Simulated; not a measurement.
Reactions of C2H10OSi2, SMILES `CO[SiH](C)[SiH3]`.

Isolated molecules relaxed with PBE0-D4/def2-TZVP; ΔE leaves out vibrations. CCSD(T)/CBS is the MP2 limit (def2-TZVPP, def2-QZVPP) plus CCSD(T) − MP2 in def2-TZVPP, frozen cores. This one scheme is used for every species, atoms too. Functionals use def2-TZVPP. No spin–orbit coupling; open shells (•) take unrestricted orbitals. Spin–orbit coupling would lower the free atoms: a little for C, O, Si. Elements past krypton have def2 core potentials. Bonds to As, I are less sure, by a few kJ/mol each and by 10 to 20 or more in all where they break to atoms, as the def2 sets lack core-valence functions. Scalar relativity is left out up to krypton. Each species was taken in one conformer, which may not be the lowest.

```
                                                                          reaction  B2PLYP (kJ/mol)  ωB97X-V (kJ/mol)  PBE0-D4 (kJ/mol)  HF/CBS(def2) (kJ/mol)  CCSD(T)/CBS(def2) (kJ/mol)
`CO[SiH](C)[SiH3]` + `O[SiH2][NH][AlH2]` → `[AlH2][NH][SiH2]O[SiH3]` + `CO[SiH2]C`             -115              -107               -92                   -143                        -110
                               `CO[SiH](C)[SiH3]` + HI → `C[SiH]([SiH3])I` + CH₃OH               -2                -3               -16                      4                         -11
           `CO[SiH](C)[SiH3]` + `C=CN[SiH3]` → `C=CN(C)[SiH3]` + `C[SiH](O)[SiH3]`              -27               -27               -30                    -14                         -32
                                  `CO[SiH](C)[SiH3]` → `[CH3]`• + `CO[SiH][SiH3]`•              366               389               371                    273                         386
                                            `CO[SiH](C)[SiH3]` → `O[SiH2]CC[SiH3]`              -33               -32               -30                    -27                         -40
                      `CO[SiH](C)[SiH3]` + arsine → `C[SiH]([SiH3])[AsH2]` + CH₃OH               58                56                40                     75                          50
           `CO[SiH](C)[SiH3]` + `[NH2][AlH2]` → `C[SiH]([SiH3])[NH][AlH2]` + CH₃OH               39                38                31                     44                          34
                                   `CO[SiH](C)[SiH3]` + H₂S → `CO[SiH](C)S` + SiH₄              -82               -79               -75                    -87                         -81
                              `CO[SiH](C)[SiH3]` + `BC` → `CB[SiH3]` + `CO[SiH2]C`               12                14                15                     10                          13
                                    `CO[SiH](C)[SiH3]` → 2 C• + 10 H• + O• + 2 Si•             5205              5293              5242                   3975                        5274
```

Largest T1 diagnostic: 0.015, for `CO[SiH][SiH3]`•.

Wall-clock times of runs on species here (2 to 15 atoms): PBE0-D4/def2-TZVPP single point (22 runs), 0.25 to 8 s each on 2 to 4 threads, plus one NVIDIA H100 GPU for 4 of the runs; CCSD(T)/def2-TZVPP single point (22 runs), 0.3 s to 5.3 min each on 2 to 4 threads, plus one NVIDIA H100 GPU for 6 of the runs; MP2/def2-QZVPP single point (13 runs), 3.6 to 40 s each on 2 to 4 threads, plus one NVIDIA H100 GPU for 5 of the runs; PBE0-D4/def2-TZVP vibrational analysis (17 runs), 2.9 s to 3.8 min each on 2 to 4 threads, plus one NVIDIA H100 GPU for 3 of the runs. They ran on various AMD EPYC, Arm Neoverse and Intel Xeon processors (where recorded). Some hosts and some GPUs were shared, and the program was a development build.
